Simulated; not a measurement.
Question: Valence configurations of Am3+ (all share [Rn]). Method: Dirac Kohn-Sham, BLYP, spin-unpolarised, spherical densities, point nucleus; open shells fill j = l - 1/2 first; computed with a radial shooting solver on a logarithmic mesh with Libxc functionals. Order these by energy: 5f5 7p1; 5f3.5 6d1.5 7s1; 5f5.5 7s0.5; 5f4.5 6d0.5 7s1; 5f5 7s1; 5f2 6d0.5 7s1.5 7p2; 5f6; 5f4.5 7s1.5; 5f2.5 7s1.5 7p2; 5f5.5 7p0.5.

Answer: From the lowest, in eV above it: 5f6 0.000; 5f5.5 7s0.5 3.671; 5f5.5 7p0.5 6.154; 5f5 7s1 8.402; 5f4.5 6d0.5 7s1 13.351; 5f5 7p1 13.555; 5f4.5 7s1.5 14.253; 5f3.5 6d1.5 7s1 25.346; 5f2.5 7s1.5 7p2 62.040; 5f2 6d0.5 7s1.5 7p2 71.832. NIST lists [Rn] 5f6 as the ground configuration; this level of theory agrees among the configurations tried. The energies are those of spherical spin-averaged densities, not of single terms.

Timing: 10 timed runs behind this took 0.28 to 0.32 s of wall time each (median 0.3 s), on one thread (processor not recorded).
